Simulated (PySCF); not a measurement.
C2H6BF3O, triplet, at the geometry of the source list (a higher spin typed on purpose: for a closed-shell molecule this is an excited state) (in this run its highest filled SCF level lies above zero, so its values depend strongly on the basis, on diffuse functions most of all); BHANDHLYP/STO-3G in PySCF.

Input for PySCF:
```python
from pyscf import gto, scf, dft

mol = gto.M(
    atom='''
B    -0.844900   -0.569300    1.195100
F    -0.126400    0.229000    2.011500
F    -0.594300   -1.876400    1.329600
F    -2.132100   -0.225400    1.079800
C     1.113900   -0.680500   -0.549400
O    -0.215900   -0.204100   -0.369200
C    -0.346800    1.181800   -0.669800
H     1.808100   -0.168100    0.122100
H     1.107400   -1.744700   -0.323000
H     1.408800   -0.520900   -1.588300
H    -0.104900    1.340400   -1.722400
H     0.310000    1.784000   -0.036400
H    -1.382900    1.454300   -0.479600
''',
    basis='sto-3g',
    charge=0,
    spin=2,
    verbose=4,
)

mf = dft.UKS(mol)
mf.xc = 'bhandhlyp'
mf.grids.atom_grid = (99, 590)
mf.grids.prune = None
mf.kernel()
```

Problem. What does PySCF print? Leave out banner, timings and long lists.

Solution. 
```
PySCF version 2.14.0

[INPUT] verbose = 4
[INPUT] num. atoms = 13
[INPUT] num. electrons = 58
[INPUT] charge = 0
[INPUT] spin (= nelec alpha-beta = 2S) = 2
[INPUT] symmetry False subgroup None
[INPUT] Mole.unit = angstrom
[INPUT] Symbol           X                Y                Z      unit          X                Y                Z       unit  Magmom
[INPUT]  1 B     -0.844900000000  -0.569300000000   1.195100000000 AA   -1.596629602645  -1.075821082715   2.258411691468 Bohr   0.0
[INPUT]  2 F     -0.126400000000   0.229000000000   2.011500000000 AA   -0.238861382145   0.432747282525   3.801184099563 Bohr   0.0
[INPUT]  3 F     -0.594300000000  -1.876400000000   1.329600000000 AA   -1.123064235829  -3.545882100134   2.512579855222 Bohr   0.0
[INPUT]  4 F     -2.132100000000  -0.225400000000   1.079800000000 AA   -4.029085070185  -0.425944268477   2.040526269305 Bohr   0.0
[INPUT]  5 C      1.113900000000  -0.680500000000  -0.549400000000 AA    2.104965930153  -1.285958627767  -1.038215532836 Bohr   0.0
[INPUT]  6 O     -0.215900000000  -0.204100000000  -0.369200000000 AA   -0.407991870294  -0.385693102024  -0.697686885189 Bohr   0.0
[INPUT]  7 C     -0.346800000000   1.181800000000  -0.669800000000 AA   -0.655357019999   2.233278334011  -1.265738558234 Bohr   0.0
[INPUT]  8 H      1.808100000000  -0.168100000000   0.122100000000 AA    3.416813805826  -0.317662961539   0.230735559809 Bohr   0.0
[INPUT]  9 H      1.107400000000  -1.744700000000  -0.323000000000 AA    2.092682710343  -3.297005169529  -0.610381538235 Bohr   0.0
[INPUT] 10 H      1.408800000000  -0.520900000000  -1.588300000000 AA    2.662246164287  -0.984358338286  -3.001452003647 Bohr   0.0
[INPUT] 11 H     -0.104900000000   1.340400000000  -1.722400000000 AA   -0.198232270467   2.532988897367  -3.254864276951 Bohr   0.0
[INPUT] 12 H      0.310000000000   1.784000000000  -0.036400000000 AA    0.585815098615   3.371271406224  -0.068786030934 Bohr   0.0
[INPUT] 13 H     -1.382900000000   1.454300000000  -0.479600000000 AA   -2.613302257661   2.748228702955  -0.906312649341 Bohr   0.0

nuclear repulsion = 351.375981681705
number of shells = 27
number of NR pGTOs = 123
number of NR cGTOs = 41
basis = sto-3g
ecp = {}

******** <class 'pyscf.dft.uks.UKS'> ********
method = UKS
initial guess = minao
damping factor = 0
level_shift factor = 0
DIIS = <class 'pyscf.scf.diis.CDIIS'>
diis_start_cycle = 1
diis_space = 8
diis_damp = 0
SCF conv_tol = 1e-09
SCF conv_tol_grad = None
SCF max_cycles = 50
direct_scf = True
direct_scf_tol = 1e-13
number electrons alpha = 30  beta = 28
XC library pyscf.dft.libxc version 7.1.2
    S. Lehtola, C. Steigemann, M. J. T. Oliveira, and M. A. L. Marques,  SoftwareX 7, 1–5 (2018)
XC functionals = bhandhlyp
    A. D. Becke,  J. Chem. Phys. 98, 1372 (1993)
    Defined through Gaussian implementation.
radial grids:
    Treutler-Ahlrichs [JCP 102, 346 (1995); DOI:10.1063/1.469408] (M4) radial grids

becke partition: Becke, JCP 88, 2547 (1988); DOI:10.1063/1.454033
pruning grids: None
grids dens level: 3
symmetrized grids: False
atomic radii adjust function: <function treutler_atomic_radii_adjust>
User specified grid scheme (99, 590)
small_rho_cutoff = 0
Set gradient conv threshold to 3.16228e-05
tot grids = 759336
init E= -473.585143498544

cycle= 1 E= -472.217349011625  delta_E= 1.37  |g|= 0.42  |ddm|= 3.48

cycle= 2 E= -472.372181570381  delta_E= -0.155  |g|= 0.226  |ddm|= 1.24

cycle= 3 E= -472.407211620389  delta_E= -0.035  |g|= 0.0446  |ddm|= 0.334

cycle= 4 E= -472.410494305927  delta_E= -0.00328  |g|= 0.0218  |ddm|= 0.184

cycle= 5 E= -472.411548561375  delta_E= -0.00105  |g|= 0.0106  |ddm|= 0.0913

cycle= 6 E= -472.411828962652  delta_E= -0.00028  |g|= 0.00365  |ddm|= 0.0654

cycle= 7 E= -472.411894054328  delta_E= -6.51e-05  |g|= 0.00225  |ddm|= 0.0303

cycle= 8 E= -472.411917098825  delta_E= -2.3e-05  |g|= 0.00127  |ddm|= 0.0165

cycle= 9 E= -472.411929755392  delta_E= -1.27e-05  |g|= 0.000685  |ddm|= 0.0143

cycle= 10 E= -472.411932709321  delta_E= -2.95e-06  |g|= 0.000412  |ddm|= 0.00523

cycle= 11 E= -472.411934022057  delta_E= -1.31e-06  |g|= 0.000154  |ddm|= 0.0053

cycle= 12 E= -472.41193414598  delta_E= -1.24e-07  |g|= 5.69e-05  |ddm|= 0.00127

cycle= 13 E= -472.411934163205  delta_E= -1.72e-08  |g|= 2.91e-05  |ddm|= 0.000531

cycle= 14 E= -472.411934167231  delta_E= -4.03e-09  |g|= 1.71e-05  |ddm|= 0.000205

cycle= 15 E= -472.411934168564  delta_E= -1.33e-09  |g|= 5.7e-06  |ddm|= 0.000174

cycle= 16 E= -472.411934168706  delta_E= -1.42e-10  |g|= 2.41e-06  |ddm|= 4.46e-05

Extra cycle  E= -472.411934168718  delta_E= -1.22e-11  |g|= 1.26e-06  |ddm|= 8.39e-06
converged SCF energy = -472.411934168718  <S^2> = 2.0055878  2S+1 = 3.0037229
```
